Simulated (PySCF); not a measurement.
Members of one series of related molecules.

All values: PBE0/pcSseg-1 (PySCF) at GFN2-xTB geometries, gas phase, one conformer each.

Problem. Rank by LUMO energy, lowest first.
A. `CCc1pcpc(C#N)p1`
B. `N#Cc1pcpcp1`
C. `N#Cc1pcpc(F)p1`

Solution. C (-3.70 eV), B (-3.48 eV), A (-3.35 eV).

All values together:

| SMILES | change | formula | μ (D) | HOMO (eV) | LUMO (eV) | lowest IAO charge (e) | highest IAO charge (e) | lowest Hirshfeld charge (e) | highest Hirshfeld charge (e) |
| --- | --- | --- | --- | --- | --- | --- | --- | --- | --- |
| N#Cc1pcpcp1 | parent | C4H2NP3 | 4.58 | -8.04 | -3.48 | -0.641 (C) | +0.510 (P) | -0.211 (N) | +0.178 (P) |
| CC(C)c1pcpc(C#N)p1 | H replaced by iPr | C7H8NP3 | 5.47 | -7.76 | -3.34 | -0.632 (C) | +0.495 (P) | -0.215 (N) | +0.166 (P) |
| N#Cc1pcpc(F)p1 | H replaced by F | C4HFNP3 | 3.93 | -8.05 | -3.70 | -0.635 (C) | +0.497 (P) | -0.204 (N) | +0.169 (P) |
| CCc1pcpc(C#N)p1 | H replaced by C2H5 | C6H6NP3 | 5.22 | -7.80 | -3.35 | -0.634 (C) | +0.495 (P) | -0.214 (N) | +0.167 (P) |

Conformers: `[CH3:1][CH:2]([CH3:3])[c:4]1[p:5][cH:6][p:7][c:8]([C:9]#[N:10])[p:11]1` with C1–C2–C4–P5 -62°; `[CH3:1][CH2:2][c:3]1[p:4][cH:5][p:6][c:7]([C:8]#[N:9])[p:10]1` with C1–C2–C3–P4 87°.

Problem. Give the shifts from the parent, `N#Cc1pcpcp1`.

Solution. 
```json
{"SMILES": "CC(C)c1pcpc(C#N)p1", "change in μ (D)": "+0.89", "change in HOMO (eV)": "+0.28", "change in LUMO (eV)": "+0.14"}
{"SMILES": "N#Cc1pcpc(F)p1", "change in μ (D)": "-0.65", "change in HOMO (eV)": "-0.01", "change in LUMO (eV)": "-0.22"}
{"SMILES": "CCc1pcpc(C#N)p1", "change in μ (D)": "+0.64", "change in HOMO (eV)": "+0.24", "change in LUMO (eV)": "+0.13"}
```

Run times: 4 timed runs behind this (PBE0/pcSseg-1 NMR shielding; inputs of 10 to 19 atoms) took 27 to 75 s of wall time each, on one thread of Arm Neoverse V1 or Intel Xeon Platinum 8488C. The hosts were shared with other jobs.
